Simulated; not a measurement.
Reactions of `F[Si](F)(F)Br`.

Program: an electronic-structure code. Geometries: PBE0-D4/def2-TZVP. ΔE: electronic, gas phase. CCSD(T)/CBS adds triple-zeta CCSD(T) − MP2 to the extrapolated MP2 energy (def2 sets, frozen cores). This one scheme is used for every species. DFT in def2-TZVPP. For Br outer-core shells are correlated without core-valence functions, which leaves a few kJ/mol of doubt a bond. Scalar relativity is left out up to krypton. One conformer a species, not always the lowest.

```json
{"reaction": "`F[Si](F)(F)Br` + NH₃ → `N[Si](F)(F)F` + HBr", "ωB97M-V (kcal/mol)": "2.1", "CCSD(T)/CBS(def2) (kcal/mol)": "2.6"}
{"reaction": "`F[Si](F)(F)Br` + CH₃SH → `CS[Si](F)(F)F` + HBr", "ωB97M-V (kcal/mol)": "6.0", "CCSD(T)/CBS(def2) (kcal/mol)": "6.3"}
{"reaction": "`F[Si](F)(F)Br` + `CC(C)(C)N` → `CC(C)(C)N[Si](F)(F)F` + HBr", "ωB97M-V (kcal/mol)": "0.9", "CCSD(T)/CBS(def2) (kcal/mol)": "1.6"}
{"reaction": "`F[Si](F)(F)Br` + `C[Si]Br` → `F[Si](F)(Br)Br` + `C[Si]F`", "ωB97M-V (kcal/mol)": "6.2", "CCSD(T)/CBS(def2) (kcal/mol)": "7.1"}
```

Largest T1 diagnostic: 0.014, for `C[Si]F`.

Wall times of runs on species here: PBE0-D4/def2-TZVP vibrational analysis (10 runs), 3.5 s to 5.1 min each. They ran on 2 to 4 threads of various AMD EPYC, Arm Neoverse and Intel Xeon processors (where recorded). Some shared hosts; development build.
